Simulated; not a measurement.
Consider the substitution at a C–B bond: `BC[SiH](C)F` + NH₃ → `C[SiH](F)CN` + BH₃.

Computed with an electronic-structure code on PBE0-D4/def2-TZVP structures; ΔE is electronic, products minus reactants. CBS: MP2 limit from def2 TZ/QZ plus the TZ coupled-cluster correction, frozen cores. This one scheme is used for every species. DFT in def2-TZVPP. B3LYP here is the variant with VWN-RPA as its local correlation; programs differ in this. Each species was taken in one conformer, which may not be the lowest.

```csv
level,ΔE (kJ/mol)
PBE-D4,127.7
r2SCAN-D4,130.2
B3LYP-D4,119.3
ωB97X-V,116.6
B2PLYP,120.2
PBE0,125.4
CCSD/def2-TZVPP,118.4
MP2/def2-QZVPP,126.8
```

(1) What does CCSD(T)/CBS give? (Estimate.)

Largest T1 diagnostic among the species: 0.011.

Answers

(1) The calculation gave: +123.5 kJ/mol. The listed levels differ from it by 4.2, 6.7, -4.2, -6.9, -3.3, 1.9, -5.1, 3.3 kJ/mol.

In def2-TZVPP, CCSD(T) changes the Hartree–Fock value by +15.3 kJ/mol (the triples alone add +2.2 kJ/mol) and MP2 changes it by +19.7 kJ/mol.

CCSD(T)/CBS has its own doubt, a few kJ/mol and more with outer-core shells, so smaller differences from it don't rank the levels.

Wall times of runs on species here (4 to 13 atoms): PBE-D4/def2-TZVPP single point (4 runs), 0.65 to 3.3 s each; CCSD(T)/def2-TZVPP single point (4 runs), 0.85 s to 5.3 min each. They ran on 2 to 4 threads of AMD EPYC 7R13 or Arm Neoverse V1 (where recorded). Some hosts were shared, and the program was a development build.
